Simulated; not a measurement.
C₁₈N₁₂⁻, that is HAT-CN with one electron more. The state is a doublet with charge -1. Geometry r2SCAN-D4/def2-SVP, that of the neutral singlet; atoms count from 1.

```xyz
30

N     1.2426   -1.1416   -5.8888
C     0.9061   -1.1014   -4.7754
C     0.4757   -1.0805   -3.4060
N     0.8284   -0.0490   -2.6537
C     0.4201   -0.0423   -1.3793
C     0.7953    1.0830   -0.5248
N     1.5350    2.0695   -1.0449
C     1.8617    3.0768   -0.2492
C     2.6551    4.1425   -0.7928
N     3.2979    5.0187   -1.2096
C     1.4381    3.1092    1.1221
C     1.8016    4.2077    1.9719
N     2.1096    5.1093    2.6404
N     0.7054    2.1336    1.6375
C     0.3746    1.1156    0.8343
C    -0.4330    0.0240    1.3758
N    -0.8161    0.0788    2.6569
C    -1.5467   -0.9231    3.1226
C    -1.9655   -0.8780    4.4950
N    -2.3173   -0.8650    5.6044
C    -1.9143   -2.0286    2.2838
C    -2.7059   -3.1072    2.8041
N    -3.3483   -3.9694    3.2497
N    -1.5357   -2.0836    1.0157
C    -0.7978   -1.0717    0.5441
C    -0.3652   -1.1054   -0.8518
N    -0.7207   -2.1475   -1.6126
C    -0.3156   -2.1535   -2.8736
C    -0.6882   -3.2653   -3.7018
N    -0.9768   -4.1556   -4.3938
```

Single mean-field runs in def2-TZVP are fitted with def2-universal-jkfit.

Q: Estimate the Mulliken populations from the PBE0/def2-TZVP orbitals of the program.

A: 
```json
{"atom": "N1", "charge (e)": "0.01", "spin (α − β)": "0.08"}
{"atom": "C2", "charge (e)": "-0.32", "spin (α − β)": "-0.05"}
{"atom": "C3", "charge (e)": "0.21", "spin (α − β)": "0.17"}
{"atom": "N4", "charge (e)": "-0.15", "spin (α − β)": "-0.06"}
{"atom": "C5", "charge (e)": "0.06", "spin (α − β)": "0.11"}
{"atom": "C6", "charge (e)": "0.08", "spin (α − β)": "-0.03"}
{"atom": "N7", "charge (e)": "-0.18", "spin (α − β)": "0.13"}
{"atom": "C8", "charge (e)": "0.24", "spin (α − β)": "0.03"}
{"atom": "C9", "charge (e)": "-0.31", "spin (α − β)": "-0.02"}
{"atom": "N10", "charge (e)": "0.01", "spin (α − β)": "0.02"}
{"atom": "C11", "charge (e)": "0.24", "spin (α − β)": "0.03"}
{"atom": "C12", "charge (e)": "-0.31", "spin (α − β)": "-0.02"}
{"atom": "N13", "charge (e)": "0.01", "spin (α − β)": "0.02"}
{"atom": "N14", "charge (e)": "-0.18", "spin (α − β)": "0.13"}
{"atom": "C15", "charge (e)": "0.08", "spin (α − β)": "-0.03"}
{"atom": "C16", "charge (e)": "0.06", "spin (α − β)": "0.11"}
{"atom": "N17", "charge (e)": "-0.15", "spin (α − β)": "-0.06"}
{"atom": "C18", "charge (e)": "0.21", "spin (α − β)": "0.17"}
{"atom": "C19", "charge (e)": "-0.32", "spin (α − β)": "-0.05"}
{"atom": "N20", "charge (e)": "0.01", "spin (α − β)": "0.08"}
{"atom": "C21", "charge (e)": "0.23", "spin (α − β)": "0.02"}
{"atom": "C22", "charge (e)": "-0.31", "spin (α − β)": "0.00"}
{"atom": "N23", "charge (e)": "0.01", "spin (α − β)": "0.01"}
{"atom": "N24", "charge (e)": "-0.15", "spin (α − β)": "0.00"}
{"atom": "C25", "charge (e)": "0.06", "spin (α − β)": "0.09"}
{"atom": "C26", "charge (e)": "0.06", "spin (α − β)": "0.09"}
{"atom": "N27", "charge (e)": "-0.15", "spin (α − β)": "0.00"}
{"atom": "C28", "charge (e)": "0.23", "spin (α − β)": "0.02"}
{"atom": "C29", "charge (e)": "-0.31", "spin (α − β)": "0.00"}
{"atom": "N30", "charge (e)": "0.01", "spin (α − β)": "0.01"}
```
Mulliken values depend strongly on the basis.

Q: Where does the spin sit?

A: Summed by element: N 0.37, C 0.63, of 1 unpaired in all. Largest on single atoms: C3 0.17, C18 0.17, N14 0.13.

Q: And the Mayer bond orders between heavy atoms (over 0.3)?

A: N1–C2 3.05 (1.16 Å); C2–C3 1.05 (1.44 Å); C3–N4 1.44 (1.32 Å); C3–C28 1.19 (1.44 Å); N4–C5 1.58 (1.34 Å); C5–C6 1.06 (1.46 Å); C5–C26 1.20 (1.42 Å); C6–N7 1.54 (1.34 Å); C6–C15 1.29 (1.42 Å); N7–C8 1.41 (1.32 Å); C8–C9 1.03 (1.44 Å); C8–C11 1.30 (1.44 Å); C9–N10 3.05 (1.16 Å); C11–C12 1.03 (1.44 Å); C11–N14 1.41 (1.32 Å); C12–N13 3.05 (1.16 Å); N14–C15 1.54 (1.34 Å); C15–C16 1.06 (1.46 Å); C16–N17 1.58 (1.34 Å); C16–C25 1.20 (1.42 Å); N17–C18 1.44 (1.32 Å); C18–C19 1.05 (1.44 Å); C18–C21 1.19 (1.44 Å); C19–N20 3.05 (1.16 Å); C21–C22 1.03 (1.44 Å); C21–N24 1.52 (1.32 Å); C22–N23 3.06 (1.16 Å); N24–C25 1.49 (1.34 Å); C25–C26 1.15 (1.46 Å); C26–N27 1.49 (1.34 Å); N27–C28 1.52 (1.32 Å); C28–C29 1.03 (1.44 Å); C29–N30 3.06 (1.16 Å).
